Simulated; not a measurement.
Reactions of CH5BF2Si (`CB[SiH](F)F`).

Gas-phase electronic energies from the program, PBE0-D4/def2-TZVP geometries. CCSD(T)/CBS adds triple-zeta CCSD(T) − MP2 to the extrapolated MP2 energy (def2 sets, frozen cores). This one scheme is used for every species. For Ge outer-core shells are correlated without core-valence functions, which leaves a few kJ/mol of doubt a bond. Scalar relativity is left out up to krypton. One conformer a species, not always the lowest. Close contacts that the SMILES don't draw, and that count in the energies: S···B 2.15 Å in `CBCS`.

**Question.** Order these by ΔE at CCSD(T)/CBS, lowest first. (Best estimate.)
A. `CB[SiH](F)F` + `B[SiH](B)F` → `CB[Si](F)(F)F` + `B[SiH2]B`
B. `CB[SiH](F)F` + `[NH2][GeH3]` → `F[SiH](F)[NH][GeH3]` + `BC`
C. `CB[SiH](F)F` + `CCS[SiH3]` → `CC(C)S[SiH3]` + `B[SiH](F)F`
D. `CB[SiH](F)F` + `C[SiH2]F` → `CB[SiH](C)F` + `F[SiH2]F`
E. `CB[SiH](F)F` + `C[SiH2]S[SiH2]F` → `CBS[SiH2]C` + `F[SiH2][SiH](F)F`
F. `CB[SiH](F)F` + `SC[NH][GeH3]` → `F[SiH](F)[NH][GeH3]` + `CBCS`
G. `CB[SiH](F)F` + `[SiH3]N[SiH3]` → `CBN([SiH3])[SiH3]` + `F[SiH2]F`
H. `CB[SiH](F)F` + H–F → `CBF` + `F[SiH2]F`

**Answer.** F (-207.4 kJ/mol), H (-175.1 kJ/mol), G (-146.9 kJ/mol), B (-116.8 kJ/mol), A (-44.3 kJ/mol), E (-20.6 kJ/mol), D (+0.3 kJ/mol), C (+45.3 kJ/mol).

Largest T1 diagnostic: 0.015, for `B[SiH2]B`.

Wall times of runs on species here: PBE0-D4/def2-TZVP vibrational analysis (17 runs), 1.2 s to 7 min each. They ran on 2 to 4 threads of various AMD EPYC, Arm Neoverse and Intel Xeon processors (where recorded), plus one NVIDIA H100 GPU for one of the runs. Some shared hosts and GPUs; development build.
